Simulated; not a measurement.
These are the eigenvalues of the occupied orbitals of an atom or ion with whole-number occupations (eV). Method: scalar-relativistic Kohn-Sham, PBEsol, spin-polarised, spherical densities, finite nucleus; Fermi nuclear charge, rms radius of each element as measured or else 0.836 A^(1/3) + 0.57 fm; computed with a radial shooting solver on a logarithmic mesh with Libxc functionals.

| orbital | eigenvalue |
|---|---|
| 1s down | -126817.0 |
| 1s up | -126817.0 |
| 2s up | -25175.52 |
| 2s down | -25175.24 |
| 2p up | -20949.94 |
| 2p down | -20949.68 |
| 3s up | -7469.963 |
| 3s down | -7464.129 |
| 3p up | -6303.147 |
| 3p down | -6296.916 |
| 3d up | -5342.086 |
| 3d down | -5337.200 |
| 4s up | -2904.821 |
| 4s down | -2896.502 |
| 4p up | -2510.151 |
| 4p down | -2502.457 |
| 4d up | -2137.682 |
| 4d down | -2130.062 |
| 4f up | -1764.701 |
| 4f down | -1755.840 |

Which element is it, and in what charge state? The configuration may be excited. Open shells, if any, are filled with parallel spins first.

Answer. Z = 95, americium, charge +39: Am39+ in [Kr] 4d10 4f10. The list shows which subshells hold electrons but not how many an open one holds; the 1s level, -4660.4 hartree, gives Z - s = 96.5 by -(Z - s)^2/2, which with screening and relativity narrows Z to a few neighbours, and the depths of the outer levels then fix element, charge and occupations together.

The calculation behind this needed 0.19 s (wall time) on one thread (processor not recorded).
